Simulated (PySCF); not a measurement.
Two species compared at the same levels of theory.

First species: C₄H₁₀Ge.
SMILES with atom numbers: `[CH3:1][C@@H:2]1[CH2:3][CH2:4][GeH2:5]1` (hydrogens: H6, H7, H8 on C1; H9 on C2; H10, H11 on C3; H12, H13 on C4; H14, H15 on Ge5)

Cartesian coordinates in Å at the PBE0-D3(BJ)/def2-SVP level; atoms count from 1:
```xyz
15
C4H10Ge angstrom
C      1.9159    0.3461   -0.3236
C      0.4902    0.4895    0.1621
C     -0.1547   -0.7292    0.8695
C     -1.6522   -0.5578    0.5307
Ge    -1.0967    0.5140   -1.0359
H      2.6135    0.1820    0.5158
H      2.0234   -0.5087   -1.0108
H      2.2547    1.2460   -0.8600
H      0.3968    1.3755    0.8148
H      0.2250   -1.6538    0.4003
H      0.0749   -0.8058    1.9473
H     -2.1712    0.0838    1.2597
H     -2.2328   -1.4814    0.4023
H     -0.9162   -0.3038   -2.3325
H     -1.8144    1.8421   -1.3569
```

Second species: C8H10OSi2.
Bonds: Si1–O2, O2–C3, C3–C4 (aromatic), C4–C5 (aromatic), C5–C6 (aromatic), C6–C7 (aromatic), C7–C8 (aromatic), C8–C9, C9–C10 (double), C10–Si11, C3–C8 (aromatic), C7–Si11. Hydrogens: H12, H13, H14 on Si1; H15 on C4; H16 on C5; H17 on C6; H18 on C9; H19 on C10; H20, H21 on Si11.

Levels: B3LYP/def2-SVPD for dipole moment, HOMO energy, LUMO energy, HOMO–LUMO gap, static isotropic polarisability and electronic spatial extent ⟨r²⟩ about the centre of nuclear charge; TDDFT B3LYP/def2-SVPD for lowest singlet excitation; TDA B3LYP/def2-SVPD for lowest triplet excitation (Tamm–Dancoff); PBE0-D3(BJ)/def2-SVP for rotational constant A and rotational constant C. Geometries: PBE0-D3(BJ)/def2-SVP. Each species is one conformer at its optimised geometry, gas phase, non-relativistic unless stated; the electronic structure was computed with PySCF and density fitting.

The conformers computed, where there is a choice (atom-mapped SMILES and torsion angles):
- `[SiH3:1][O:2][c:3]1[cH:4][cH:5][cH:6][c:7]2[c:8]1[CH:9]=[CH:10][SiH2:11]2`: Si1–O2–C3–C4 -2°

| property | column X | column Y |
| --- | --- | --- |
| dipole moment | 1.41 D | 0.44 D |
| HOMO energy | -6.19 eV | -7.22 eV |
| LUMO energy | -1.62 eV | 0.02 eV |
| HOMO–LUMO gap | 4.57 eV | 7.24 eV |
| lowest singlet excitation | 4.00 eV | 6.37 eV |
| lowest triplet excitation (Tamm–Dancoff) | 2.89 eV | 5.74 eV |
| static isotropic polarisability | 152.9 au | 80.4 au |
| electronic spatial extent ⟨r²⟩ about the centre of nuclear charge | 2598 bohr² | 697 bohr² |
| rotational constant A | 1.646 GHz | 4.684 GHz |
| rotational constant C | 0.418 GHz | 1.911 GHz |

**Question.** Which column belongs to which species?

**Answer.** Column X is the second species and column Y the first. The first has 15 atoms and 66 electrons, the second 21 and 94.

**Question.** How does each property change from the first species to the second?

**Answer.** dipole moment +0.97 D; HOMO energy +1.03 eV; LUMO energy -1.64 eV; HOMO–LUMO gap -2.67 eV; lowest singlet excitation -2.37 eV; lowest triplet excitation (Tamm–Dancoff) -2.85 eV; static isotropic polarisability +72.5 au; electronic spatial extent ⟨r²⟩ about the centre of nuclear charge +1901 bohr²; rotational constant A -3.038 GHz; rotational constant C -1.493 GHz.

On the first: The polarisability is 11.91 Å³ as a volume (1 au = 0.148185 Å³), or 1.22 au for each of the 66 electrons. The dipole matches unit charges of opposite sign 0.09 Å apart (1 e·Å = 4.8032 D). Relativistic effects, spin–orbit coupling among them, are left out although an element past zinc is present.

On the second: The 10 singlets span 4.00 to 5.99 eV, and their oscillator strengths add up to 0.49. No computed singlet falls in the visible range (750 to 380 nm, 1.65 to 3.26 eV); S1 lies 0.74 eV above its blue end.

Wall-clock times with 15 to 21 atoms in the input: TDDFT B3LYP/def2-SVPD (2 runs), 2.1 to 2.2 min each; PBE0-D3(BJ)/def2-SVP geometry optimisation (2 runs), 1.9 to 4 min each. They ran on one thread of Arm Neoverse V1. The times give a sense of scale, and aren't a controlled comparison. The hosts were shared with other jobs.
